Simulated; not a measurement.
Input:
A basis named .json is the Basis Set Exchange file of that set.

Input:
```yaml
crystal:
  periodic: [false, false, false]
  atoms:
    - {symbol: C, position_ang: [-1.89185632, 0.75683520, 0.07922877]}
    - {symbol: C, position_ang: [-0.96048447, -0.33597314, 0.44821360]}
    - {symbol: C, position_ang: [0.28389013, -0.15875099, 1.24398250]}
    - {symbol: C, position_ang: [1.55818684, 0.03541040, 0.42440364]}
    - {symbol: Cl, position_ang: [1.51031136, 1.55951354, -0.54515377]}
    - {symbol: Cl, position_ang: [-1.05574708, -1.78998364, -0.49517011]}
    - {symbol: H, position_ang: [-1.62229510, 1.21193656, -0.88244078]}
    - {symbol: H, position_ang: [-2.91779111, 0.39229070, -0.00682336]}
    - {symbol: H, position_ang: [-1.86032550, 1.54452719, 0.83338742]}
    - {symbol: H, position_ang: [0.45227840, -1.04396865, 1.86916049]}
    - {symbol: H, position_ang: [0.15604136, 0.69486478, 1.91287258]}
    - {symbol: H, position_ang: [1.69597272, -0.77558598, -0.28567908]}
    - {symbol: H, position_ang: [2.43010958, 0.10879841, 1.07005743]}
basis:
  gaussian:
    orbitals: def2-QZVPP.json
hamiltonian:
  xc: {name: PBE0}
magnetization: {spin_polarized: true, initial_magnetization: 1}
```

### Question
What final total energy does it print?

### Answer
-1076.62441 Eh (PBE0/def2-QZVPP). The basis has 578 functions.

It need not be the lowest isomer of its formula.
